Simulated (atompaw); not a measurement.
# PBE PAW (atompaw) dataset for Ti (Z = 22), scalar-relativistic all-electron reference.

- Element: Ti
- Generator: atompaw 4.2.0.5
- Type: PAW
- Functional: PBE
- Relativity: scalar-relativistic
- Frozen core: [Ne] 3s2
- Valence charge: 10
- Reference configuration: 3p6 3d1 4s0 4p0 (charge +3)
- Partial waves: 4s (bound, empty): rc 2.50 bohr; 4s channel at 2.45 Ry: rc 2.50 bohr; 3p (bound): rc 1.40 bohr; 4p (bound, empty): rc 2.60 bohr; 3d (bound): rc 2.60 bohr; 3d channel at -2.15 Ry: rc 2.60 bohr
- Local potential: bessel scheme, radius 1.85 bohr
- Core correction: smooth core density matched at 2.25 bohr
- Augmentation charge: sinc compensation charge, radius 2.20 bohr; PAW radius 2.60 bohr; waves and projectors: custom rrkj gramschmidtortho

Calculated quality:

| Quantity | Value |
| --- | --- |
| Cutoffs needed | 40 Ry and 70 Ry (the cutoffs (Ry, on a coarse ladder) from which the occupation-weighted sum of valence levels, in a spherical-Bessel basis at the reference potential, stays within 10 and 1 mRy of its value at 400 Ry) |
| Ghost test | no extra level below or beside the all-electron valence levels (s, p, d, f tested) (spherical-Bessel basis up to 400 Ry, 20 bohr box) |
| Lowest eigenvalue of the overlap operator | 0.18 (d channel) |
| Overlap eigenvalues printed by atompaw (projector basis) | 0.0771, 0.502, 1.14, 12, 12.5, 29.9 |
| Share of each valence orbital outside the PAW sphere | 4s 48 %, 3p 0 %, 4p 63 %, 3d 3 % |

Generation and tests took about 1.2 s on one core of a shared server CPU.
